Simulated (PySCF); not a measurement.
Al2(mu-OMe)2(OH)4 (C₂H₁₀Al₂O₆), SMILES [Al]([OH])([OH])[O]C.[O]([Al]([OH])[OH])C (of the two monomers; the molecule is their bridged dimer), neutral, multiplicity 1.

Geometry: PBE0-D3(BJ)/def2-SVP. The isomer is the one that the SMILES or the coordinates give; other isomers of the formula were not compared. Other conformers were not sampled.

Level of theory: PBE0/def2-SVP (PySCF).

Symmetry labels are those of the subgroup Ci that the program uses (full group Ci).

Computed valence orbital energies around the gap with their symmetry:
```tsv
orbital	symmetry	energy (eV)
HOMO−7	Ag	-8.95
HOMO−6	Au	-8.94
HOMO−5	Ag	-8.94
HOMO−4	Au	-8.73
HOMO−3	Au	-8.57
HOMO−2	Ag	-8.50
HOMO−1	Au	-8.19
HOMO	Ag	-8.13
LUMO	Ag	0.41
LUMO+1	Au	1.52
LUMO+2	Au	1.86
LUMO+3	Au	2.21
```
